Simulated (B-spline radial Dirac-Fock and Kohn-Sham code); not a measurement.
Magnetic form factor of the 4d shell of Cm⁵⁷⁺

System: curium as Cm⁵⁷⁺, [Kr] 4d3.

Calculated with a radial finite-basis atomic code, using Dirac-Fock orbitals of the configuration average with a finite nucleus. ⟨j_K⟩ is the integral of the 4d radial density with the spherical Bessel function j_K(4πsr), s = sin θ/λ.

```tsv
s (Å⁻¹)	⟨j0⟩	⟨j2⟩	⟨j4⟩
0	1.0000	0.0000	0.0000
0.05	0.9982	0.0007	0.0000
0.1	0.9930	0.0028	0.0000
0.15	0.9843	0.0063	0.0000
0.2	0.9723	0.0110	0.0000
0.25	0.9570	0.0171	0.0001
0.3	0.9385	0.0243	0.0002
0.35	0.9172	0.0326	0.0004
0.4	0.8930	0.0419	0.0007
0.45	0.8663	0.0520	0.0010
0.5	0.8373	0.0629	0.0016
0.6	0.7733	0.0864	0.0031
0.7	0.7032	0.1111	0.0055
0.8	0.6290	0.1358	0.0089
0.9	0.5531	0.1596	0.0134
1	0.4774	0.1814	0.0191
1.1	0.4040	0.2002	0.0260
1.2	0.3344	0.2155	0.0339
1.4	0.2119	0.2336	0.0525
1.6	0.1169	0.2344	0.0729
```

Radial moments of the shell: ⟨r²⟩ = 0.09526, ⟨r⁴⟩ = 0.01321, ⟨r⁶⟩ = 0.002386 in powers of bohr.
